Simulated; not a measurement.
PBE against PBE0 for SnF4. Each level is taken at its own relaxed geometries (where no basis is named, def2-TZVP with def2 ECPs; DFT functionals carry a dispersion term only where D3 is named).

The structure compared is the lowest at PBE0 among those that both levels reach and that pass the checks made (modes over 15 cm⁻¹, clear bonding, no singlet with degenerate open orbitals and, where defined, T1 under 0.022 for singlets or 0.03 for open shells and <S²> within 0.1 of the pure value). Its geometry at PBE0:

```xyz
5

F     -0.9475    -1.4515    -0.7190
Sn     0.0000     0.0001     0.0000
F     -1.1002     1.5204     0.0128
F      0.5279    -0.4051     1.7547
F      1.5197     0.3361    -1.0486
```
Charge 0, spin multiplicity 1.

| quantity | PBE | r2SCAN | B3LYP (VWN5) | PBE0 | PBE − PBE0 |
|---|---|---|---|---|---|
| mean F–Sn bond of the singlet (Å) | 1.906 | 1.882 | 1.891 | 1.877 | +0.029 |
| highest mode of the singlet (cm⁻¹) | 642 | 680 | 669 | 688 | -46 |
| harmonic zero-point energy of the singlet (kcal/mol) | 4.74 | 5.00 | 4.96 | 5.09 | -0.35 |

Singlets are unrestricted at PBE, r2SCAN, B3LYP (VWN5), PBE0. Only some starts were tried; other isomers or loose complexes may lie lower. Multiplicity 3 is left out (unconverged or unlike at the two levels, or too high above the lowest end found). Multiplicity 5 is left out (unconverged or unlike at the two levels, or too high above the lowest end found). Modes are matched by rank, not by symmetry. 

PBE0 is itself an approximate functional, so these are differences between two approximations. Differences are taken before rounding.
Spin–orbit coupling is left out, which matters for heavy atoms.
Bonds are judged by distance (1.2 times the sum of covalent radii, 1.32 for bridging hydrogen, 1.5 where pieces are held stiffly; atoms across a flat four-ring of two O, N, S or halogen bridges, and doubly bridged s-block atoms, are not joined).
